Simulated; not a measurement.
Total energies of `Sc1ccc(-c2ccc(-c3ccc(S)o3)o2)o1` from the program at PBE-D4/def2-TZVP, gas phase (1 Eh = 27.2114 eV = 2625.5 kJ/mol). The reference geometry is relaxed at PBE-D4/def2-SVP.

| state | geometry | energy (Eh) |
| --- | --- | --- |
| charge 0 singlet | reference | -1483.27415 |
| charge 1 doublet | reference | -1483.03311 |
| charge -1 doublet | reference | -1483.29566 |
| free S atom (triplet) | – | -397.93833 |
| free C atom (triplet) | – | -37.79597 |
| free O atom (triplet) | – | -75.00967 |
| free H atom (doublet) | – | -0.49962 |

Single mean-field runs in def2-TZVP are fitted with def2-universal-jkfit.

Task: Work out the vertical ionisation energy to the doublet.

Result: E(charge 1 doublet) − E(charge 0 singlet) = -1483.03311 − (-1483.27415) = 0.24104 Eh = 6.56 eV. For comparison, −ε of the highest occupied level is 4.66 eV at this level, 1.90 eV less.

Task: Work out the vertical electron affinity, to the doublet.

Result: E(charge 0 singlet) − E(charge -1 doublet) = -1483.27415 − (-1483.29566) = 0.02151 Eh = 0.59 eV. The basis lacks diffuse functions, which makes affinities too small.

Task: Give the fundamental gap IE − EA, the Mulliken electronegativity (IE + EA)/2 and the hardness (IE − EA)/2.

Result: From the values in Eh: IE − EA = 0.24104 − 0.02151 = 0.21953 Eh = 5.97 eV; (IE + EA)/2 = 3.57 eV; (IE − EA)/2 = 2.99 eV. The HOMO–LUMO gap of the same run is 2.27 eV, 3.70 eV smaller than the fundamental gap.

Task: What is the binding energy per atom against free atoms?

Result: Atoms: 2 × (-397.93833) + 12 × (-37.79597) + 3 × (-75.00967) + 8 × (-0.49962) = -1478.45427 Eh. Binding: -1478.45427 − (-1483.27415) = 4.81988 Eh = 131.16 eV, or 5.25 eV for each of 25 atoms (no zero-point energy, no counterpoise term).

At PBE-D4/def2-TZVP the highest occupied level of the charge -1 doublet lies above zero (up to 1.26 eV). By energy differences its removal costs 0.59 eV (vertical, to the charge 0 singlet, at PBE-D4/def2-TZVP); self-interaction error and the lack of diffuse functions both raise the level.

Cost: 3 timed runs behind this (PBE-D4/def2-TZVP single point; inputs of 25 atoms) took 11 to 18 s of wall time each, on one NVIDIA H100 GPU, with 2 threads of AMD EPYC 7R13. Launch command: `dft run in.yaml --threads 2 --pin off --events-out ev --progress --plain --max-ram 32768MiB --backend cuda --devices 0, --max-vram 18GiB`. The hosts and some GPUs were shared, and the program was a development build.
